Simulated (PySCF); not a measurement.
**Radial density of Po⁺ (polonium, charge +1)**

BHandHLYP, [Xe] 4f14 5d10 6s1 6p3 7s1, high-spin 6S determinant (an excited configuration). Computed with PySCF 2.14 in aug-cc-pVTZ-PP with one added diffuse shell each of d, f type with ECP60MDF (6s5p5d3f, 67 functions), with scalar relativity through the core potential. This is the valence pseudo-density: the core potential removes the inner electrons and smooths the orbitals near the nucleus.

```json
{"r (bohr)": "0.00563", "4πr²ρ (e/bohr)": "2.372e-05", "4πr²(ρα − ρβ)": "0.0000"}
{"r (bohr)": "0.00948", "4πr²ρ (e/bohr)": "6.064e-05", "4πr²(ρα − ρβ)": "0.0000"}
{"r (bohr)": "0.0159", "4πr²ρ (e/bohr)": "0.0001330", "4πr²(ρα − ρβ)": "0.0000"}
{"r (bohr)": "0.0268", "4πr²ρ (e/bohr)": "0.0002248", "4πr²(ρα − ρβ)": "0.0000"}
{"r (bohr)": "0.0451", "4πr²ρ (e/bohr)": "0.0003128", "4πr²(ρα − ρβ)": "0.0000"}
{"r (bohr)": "0.0758", "4πr²ρ (e/bohr)": "0.0004145", "4πr²(ρα − ρβ)": "0.0000"}
{"r (bohr)": "0.128", "4πr²ρ (e/bohr)": "0.001791", "4πr²(ρα − ρβ)": "0.0001"}
{"r (bohr)": "0.215", "4πr²ρ (e/bohr)": "0.02312", "4πr²(ρα − ρβ)": "0.0010"}
{"r (bohr)": "0.361", "4πr²ρ (e/bohr)": "0.6682", "4πr²(ρα − ρβ)": "0.0372"}
{"r (bohr)": "0.607", "4πr²ρ (e/bohr)": "12.46", "4πr²(ρα − ρβ)": "0.5051"}
{"r (bohr)": "1.02", "4πr²ρ (e/bohr)": "20.45", "4πr²(ρα − ρβ)": "-0.0460"}
{"r (bohr)": "1.72", "4πr²ρ (e/bohr)": "5.495", "4πr²(ρα − ρβ)": "2.0474"}
{"r (bohr)": "2.89", "4πr²ρ (e/bohr)": "1.425", "4πr²(ρα − ρβ)": "1.3510"}
{"r (bohr)": "4.86", "4πr²ρ (e/bohr)": "0.3371", "4πr²(ρα − ρβ)": "0.3370"}
{"r (bohr)": "8.17", "4πr²ρ (e/bohr)": "0.03368", "4πr²(ρα − ρβ)": "0.0337"}
{"r (bohr)": "13.7", "4πr²ρ (e/bohr)": "2.444e-05", "4πr²(ρα − ρβ)": "0.0000"}
```

Energies and moments cover only the electrons outside the core potential. Spin-orbit coupling, which splits the p, d and f shells strongly at this Z, is absent. Spin-orbit coupling is strong in this species (close to jj coupling), so the high-spin LS determinant is a model state, not a physical level. The outer electron is Rydberg-like, and this basis confines it to a smaller radius and binds it less than a complete one would.

Where is the radial spin density 4πr²(ρα − ρβ) most negative, and why is it negative at all?

Around r = 1.02 bohr, down to -0.0460 e/bohr: exchange with the open shell polarises the paired shells in an unrestricted calculation.
